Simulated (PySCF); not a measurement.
Species: C₄H₄N₃O₂ (doublet state).
Atom-mapped SMILES: `[CH2:1][C:2](=[O:3])[O:4][c:5]1[n:6][cH:7][n:8][nH:9]1` (hydrogens: H10, H11 on C1; H12 on C7; H13 on N9)

Geometry (GFN2-xTB, Å), atoms numbered from 1 in this order:
```
atom  x, y, z in Å
C1     2.774   -0.734    0.415
C2     1.458   -0.732   -0.076
O3     0.965   -1.486   -0.897
O4     0.722    0.294    0.514
C5    -0.551    0.490    0.204
N6    -1.292    1.445    0.734
C7    -2.487    1.274    0.148
N8    -2.526    0.276   -0.707
N9    -1.291   -0.229   -0.675
H10    3.468   -1.470    0.055
H11    3.077   -0.006    1.143
H12   -3.331    1.896    0.358
H13   -0.990   -1.020   -1.232
```

The hyperfine couplings belong to this conformer and change with its torsions.

Theory: UKS B3LYP, pcH-1 on C H N O, non-relativistic, mean-field spin-orbit, GIAO in PySCF. The structure is a single GFN2-xTB conformer in the gas phase; no vibrational or solvent corrections. A GFN2-xTB geometry isn't a minimum of the functional, and hyperfine couplings can be far from their values at a DFT geometry. Stability of the SCF solution: not tested.

Q: Where do the isotropic ENDOR lines of N8, H11, H10 and H13 fall at 342.8 mT, to first order?

A: ν± = |νn ± a/2|, one line for each electron-spin manifold; νn = |g_N| × 7.62259 MHz/T × B.

```json
{"nuclei": "N8", "isotope": "14N", "g_N": "0.4038", "νn (MHz)": "1.06", "a_iso (MHz)": "0.84", "lower line (MHz)": "0.64", "upper line (MHz)": "1.48"}
{"nuclei": "H11", "isotope": "1H", "g_N": "5.5857", "νn (MHz)": "14.60", "a_iso (MHz)": "-55.10", "lower line (MHz)": "12.95", "upper line (MHz)": "42.15"}
{"nuclei": "H10", "isotope": "1H", "g_N": "5.5857", "νn (MHz)": "14.60", "a_iso (MHz)": "-54.99", "lower line (MHz)": "12.90", "upper line (MHz)": "42.09"}
{"nuclei": "H13", "isotope": "1H", "g_N": "5.5857", "νn (MHz)": "14.60", "a_iso (MHz)": "-1.19", "lower line (MHz)": "14.00", "upper line (MHz)": "15.19"}
```

Q: Which pairs are centred on the nuclear Larmor frequency, and which on half the coupling?

A: Centred on νn, since |a| < 2νn: N8 and H13. Centred on |a|/2 and split by 2νn: H11 and H10.

H10 and H11 aren't averaged: C1 is flat or nearly so (angle sum 360°), and its turn about the short C1–C2 bond (1.40 Å) is taken as slow.

Largest spin populations (Mulliken): C1 (+0.89), O3 (+0.19) and C2 (-0.09). The angles at C1 add up to 360.0°, so it is planar; its axial dipolar tensor and the negative couplings of its protons fit spin in a p orbital normal to that plane.

The PySCF run behind this (13 atoms in its input) needed 2 min of wall time on one thread of Arm Neoverse N1, with a peak memory of 0.97 GiB. The host was shared, so the time is rough.
